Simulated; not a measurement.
Trend from Li to Fr: ionisation energy by Delta-SCF between NIST ground configurations, and size. Calculated with a radial shooting solver on a logarithmic mesh with Libxc functionals: scalar-relativistic Kohn-Sham, BLYP, spin-unpolarised, spherical densities, finite nucleus; Fermi nuclear charge, rms radius of each element as measured or else 0.836 A^(1/3) + 0.57 fm.

| species | configuration | configuration of the ion | IE (eV) | NIST (eV) | kind | r at 0.001 e/bohr^3 (bohr) |
|---|---|---|---|---|---|---|
| Li | [He] 2s1 | [He] | 5.322 | 5.392 | exp. | 4.12 |
| K | [Ar] 4s1 | [Ar] | 4.359 | 4.341 | exp. | 4.40 |
| Rb | [Kr] 5s1 | [Kr] | 4.193 | 4.177 | exp. | 4.54 |
| Cs | [Xe] 6s1 | [Xe] | 3.882 | 3.894 | exp. | 4.76 |
| Fr | [Rn] 7s1 | [Rn] | 4.050 | 4.073 | exp. | 4.91 |

Reference values: NIST Atomic Spectra Database (exp. = measured, semi-emp. = semi-empirical, theory = theoretical value adopted there). Spin polarisation and multiplet splitting are left out, so open shells lie too high by an amount that depends on their filling.

Beside tabulated values, note that spin-unpolarised runs miss the spin-polarisation part of the exchange energy of open shells, and scalar-relativistic runs lack spin-orbit coupling.

Run times: 10 timed runs behind this needed 0.03 to 0.15 s of wall time each (median 0.095 s), on one thread (processor not recorded).
